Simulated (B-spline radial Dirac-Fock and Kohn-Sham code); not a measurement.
Characteristic X-ray lines: Rn⁶⁺

System: the Rn⁶⁺ ion, 1s2 2s2 2p6 3s2 3p6 3d10 4s2 4p6 4d10 4f14 5s2 5p6 5d10 6s2.

Level of theory: Dirac-Fock (average of configuration) total-energy differences with a finite nucleus, the Breit interaction including its frequency dependence, and self-energy and vacuum-polarisation corrections; a radial finite-basis atomic code. A line energy is the difference of two single-hole energies; the list is a selection of electric-dipole transitions between resolved j subshells. No correlation.

```tsv
line	energy (keV)	wavelength (Å)
K-O3	98.266	0.12617
K-O2	98.233	0.12621
K-N3	97.596	0.12704
K-N2	97.439	0.12724
K-M3	94.856	0.13071
K-M2	94.235	0.13157
K-L3	83.781	0.14799
K-L2	81.062	0.15295
L1-O3	17.928	0.69155
L1-O2	17.896	0.69282
L2-P1	17.323	0.71570
L2-O4	17.285	0.71731
L1-N3	17.259	0.71839
L2-O1	17.116	0.72436
L1-N2	17.101	0.72500
L2-N4	16.766	0.73950
L2-N1	16.232	0.76380
L3-P1	14.604	0.84895
L3-O5	14.570	0.85095
L3-O4	14.566	0.85121
L1-M3	14.519	0.85396
L3-O1	14.397	0.86115
L2-M4	14.316	0.86606
L3-N5	14.076	0.88080
L3-N4	14.047	0.88263
L1-M2	13.898	0.89211
L3-N1	13.514	0.91748
L2-M1	12.848	0.96504
L3-M5	11.725	1.0574
L3-M4	11.597	1.0691
```

Values without a named source are computed, but for edge energies of neutral atoms, which are taken from tables.
